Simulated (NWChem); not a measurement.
[SiH3]C1=N[SiH2]O1 (CH₅NOSi₂), optimised at PBE-D3(BJ)/def2-SVP with NWChem:

- highest occupied level (eV): -6.17
- orbital gap (eV): 4.34
- dipole (D): 1.10
- highest harmonic frequency (cm⁻¹): 2210
- zero-point energy (kcal/mol): 34.0

All stand in one matching conformer (torsions within 35°), which need not be the lowest.

Task: One Si atom is replaced by C, giving CC1=N[SiH2]O1 (C2H5NOSi), optimised at the same level. How do these values move?

Result: 
```csv
quantity,new value,change
highest occupied level (eV),-6.00,+0.17
orbital gap (eV),4.96,+0.62
dipole (D),0.86,-0.24
highest harmonic frequency (cm⁻¹),3125,+915
zero-point energy (kcal/mol),42.1,+8.1
```
